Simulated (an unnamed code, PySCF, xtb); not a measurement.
Gas-phase reaction 2 R1 + R2 + 2 R3 → 4 P1 + P2, each structure at its B3LYP-D3(BJ)/def2-TZVP stationary point, reached from a drawn start (curvature not checked).
R1: CH4 (SMILES C), charge 0, multiplicity 1.
P1, H2 (SMILES [H][H]) (charge 0, multiplicity 1):
```
atom   x (Å)   y (Å)    z (Å)
----  ------  ------  -------
H     0.0000  0.0000   0.3720
H     0.0000  0.0000  -0.3720
```
R2: H2O (SMILES O), charge 0, multiplicity 1.
R3, SiH4 (SMILES [SiH4]) (charge 0, multiplicity 1):
```tsv
atom	x (Å)	y (Å)	z (Å)
Si	0.0000	0.0000	0.0000
H	0.8547	0.8547	0.8547
H	-0.8547	-0.8547	0.8547
H	-0.8547	0.8547	-0.8547
H	0.8547	-0.8547	-0.8547
```
P2, C2H10OSi2 (SMILES C[SiH](C)O[SiH3]) (charge 0, multiplicity 1):
```xyz
15

Si    -0.5441     0.1987     0.3958
O      1.0119    -0.3395     0.3211
Si     2.5832     0.0448     0.1013
C     -1.0274     0.9526    -1.2430
C     -1.6320    -1.2480     0.8381
H     -0.6262     1.2369     1.4567
H      3.0370     0.9957     1.1446
H      3.3874    -1.1938     0.1826
H      2.7830     0.6703    -1.2287
H     -2.0521     1.3307    -1.2087
H     -0.9675     0.2142    -2.0459
H     -0.3729     1.7871    -1.5036
H     -1.3283    -1.6894     1.7891
H     -2.6752    -0.9358     0.9285
H     -1.5767    -2.0246     0.0719
```

```
level                                                     reaction energy (eV)  minus MP2/CBS(cc-pV(T+d)Z, cc-pV(Q+d)Z) + ΔCCSD(T)/cc-pV(T+d)Z
--------------------------------------------------------  --------------------  --------------------------------------------------------------
GFN1-xTB                                                                -0.121                                                           1.029
GFN2-xTB                                                                 0.448                                                           1.599
HF/cc-pV(T+d)Z                                                          -0.642                                                           0.508
HF/cc-pV(Q+d)Z                                                          -0.647                                                           0.504
PBE-D4/def2-TZVPP                                                       -0.992                                                           0.158
BLYP-D4/def2-TZVPP                                                      -1.134                                                           0.017
revPBE/def2-TZVPP                                                       -0.689                                                           0.462
B3LYP/def2-TZVPP                                                        -0.774                                                           0.377
B3LYP-D4/def2-TZVPP                                                     -1.083                                                           0.068
PBE0/def2-TZVPP                                                         -0.791                                                           0.359
BHLYP-D3(BJ)/def2-TZVPP                                                 -1.048                                                           0.103
CAM-B3LYP-D3(BJ)/def2-TZVPP                                             -1.027                                                           0.124
wB97M-V/def2-TZVPP                                                      -1.122                                                           0.029
B2PLYP/def2-TZVPP                                                       -0.970                                                           0.180
B2PLYP-D3(BJ)/def2-TZVPP                                                -1.125                                                           0.025
MP2/cc-pV(D+d)Z                                                         -0.784                                                           0.366
SCS-MP2/cc-pV(D+d)Z                                                     -0.630                                                           0.521
CCSD/cc-pV(D+d)Z                                                        -0.405                                                           0.745
CCSD(T)/cc-pV(T+d)Z                                                     -1.100                                                           0.050
MP2/CBS(cc-pV(T+d)Z, cc-pV(Q+d)Z) + ΔCCSD(T)/cc-pV(T+d)Z                -1.150                                                           0.000
```

 The comparison column counts from a level with limits of its own.

P less R. No zero-point or thermal terms. One arrangement of each flexible species, with no search for the lowest.

Cores are frozen in the correlated methods. CBS(a, b) extrapolates the correlation energy as X⁻³ and adds the Hartree–Fock energy of set b.

The values were computed with the unnamed code (Gaussian orbitals); PySCF for the D3/D4 terms; xtb for the GFN methods. No computed number here is a measurement.

The unnamed code is an electronic-structure program.
